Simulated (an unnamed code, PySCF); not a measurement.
Molecule: sulfur dioxide, SO₂, charge 0, multiplicity 1. 
Coordinates optimised at B3LYP-D3(BJ)/def2-TZVP (unnamed code):
```
S
O 1 1.4386
O 1 1.4386 2 118.87
```
Charge 0, spin multiplicity 1.

Dipole moments at this geometry, in debye (magnitudes).

```tsv
level	program	dipole (D)
HF/def2-TZVPD	PySCF	2.06
SVWN5/def2-TZVPD	unnamed code	[?]
revPBE/def2-TZVPD	unnamed code	1.50
BP86/def2-TZVPD	PySCF	1.53
TPSS/def2-TZVPD	PySCF	1.52
r2SCAN/def2-TZVPD	unnamed code	1.55
B97M-V/def2-TZVPD	unnamed code	1.57
r2SCANh/def2-TZVPD	unnamed code	1.61
r2SCAN0/def2-TZVPD	unnamed code	1.69
PW6B95/def2-TZVPD	PySCF	1.72
MN15/def2-TZVPD	PySCF	1.71
LC-wPBE/def2-TZVPD	unnamed code	1.74
CCSD(T)/aug-cc-pV(D+d)Z	unnamed code	[?]
```

**Question.** What belongs in the gaps?

**Answer.** 
- SVWN5/def2-TZVPD, dipole (D): 1.56
- CCSD(T)/aug-cc-pV(D+d)Z, dipole (D): 1.69

Measured: 1.63 D (NIST CCCBDB, as tabulated in the package chemicals), a vibrational average.
